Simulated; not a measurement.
Reaction (formal exchange of groups at the Si–Se bond): `CN[SiH2][SeH]` + `CC=C=N` → `CN[SiH3]` + `CC([SeH])=C=N`

Program: an electronic-structure code. Geometries: PBE0-D4/def2-TZVP. ΔE: electronic, gas phase. CCSD(T)/CBS adds triple-zeta CCSD(T) − MP2 to the extrapolated MP2 energy (def2 sets, frozen cores). DFT in def2-TZVPP. B3LYP here is the variant with VWN-RPA as its local correlation; programs differ in this. For Se outer-core shells are correlated without core-valence functions, which leaves a few kJ/mol of doubt a bond. Scalar relativity is left out up to krypton. One conformer a species, not always the lowest.

```
             level  ΔE (kJ/mol)  difference from CCSD(T)/CBS
            PBE-D4        111.7                         -4.2
         r2SCAN-D4        116.5                          0.6
           PBE0-D4        115.8                         -0.1
          B3LYP-D4        110.9                         -5.0
           ωB97X-V        112.3                         -3.6
           ωB97M-V        114.8                         -1.1
            B2PLYP        110.7                         -5.2
               PBE        112.7                         -3.2
            r2SCAN        116.7                          0.8
              PBE0        116.5                          0.6
             B3LYP        112.5                         -3.4
     HF/def2-TZVPP        118.1                          2.2
    MP2/def2-TZVPP        106.2                         -9.7
SCS-MP2/def2-TZVPP        104.1                        -11.8
   CCSD/def2-TZVPP        110.5                         -5.4
CCSD(T)/def2-TZVPP        108.2                         -7.7
     HF/def2-QZVPP        117.9                          2.0
    MP2/def2-QZVPP        110.5                         -5.4
SCS-MP2/def2-QZVPP        108.2                         -7.7
      HF/CBS(def2)        117.9                          2.0
     MP2/CBS(def2)        113.8                         -2.1
    CCSD/CBS(def2)        118.2                          2.3
       CCSD(T)/CBS        115.9                            0
```

Largest T1 diagnostic among the species: 0.013.

From PBE to PBE0 (25 % exact exchange), in def2-TZVPP and without D4, ΔE moves by +3.8 kJ/mol. In def2-TZVPP, CCSD(T) changes the Hartree–Fock value by −9.9 kJ/mol (the triples alone add −2.3 kJ/mol) and MP2 changes it by −12.0 kJ/mol.

CCSD(T)/CBS has its own doubt, a few kJ/mol and more with outer-core shells, so smaller differences from it don't rank the levels.

Wall-clock times of runs on species here (9 to 11 atoms): PBE-D4/def2-TZVPP single point (4 runs), 1.4 to 4.6 s each; B3LYP-D4/def2-TZVPP single point (4 runs), 2.9 to 8 s each; wB97X-V/def2-TZVPP single point (4 runs), 4.3 to 12 s each; wB97M-V/def2-TZVPP single point (4 runs), 6 to 17 s each; PBE0-D4/def2-TZVP relaxation (4 runs), 25 to 33 s each; PBE0-D4/def2-TZVP vibrational analysis (3 runs), 1.7 to 2.8 min each. They ran on 2 to 4 threads of various Arm Neoverse and Intel Xeon processors (where recorded). Some hosts were shared, so the times are rough. The program was a development build.
